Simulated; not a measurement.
Results at the PBE0-D4/def2-TZVP geometry: zero-point energy (PBE0-D4/def2-TZVP) 128.7 kJ/mol; LUMO energy (B3LYP/def2-TZVPP) -1.67 eV; HOMO–LUMO gap (ωB97M-V/def2-TZVPP) 10.68 eV.

Each molecule was computed in one conformer, which needn't be the lowest.

(1) Which molecule gave them?
A. `C=N[SiH2]Br`
B. `O=COC=S`
C. `BB1CN1`
D. `O=CC[SiH3]`

Answers

(1) A. The others give `BB1CN1`: 172.0, -2.01, 9.82; `O=CC[SiH3]`: 185.7, -1.16, 11.56; `O=COC=S`: 107.4, -2.78, 8.99.

B3LYP here is the variant with VWN-RPA as its local correlation; programs differ in this.

Wall-clock times of runs on species here: PBE0-D4/def2-TZVP vibrational analysis (4 runs), 72 s to 2.8 min each. They ran on 2 to 4 threads of Arm Neoverse V1 or Arm Neoverse V2. Shared hosts; development build.
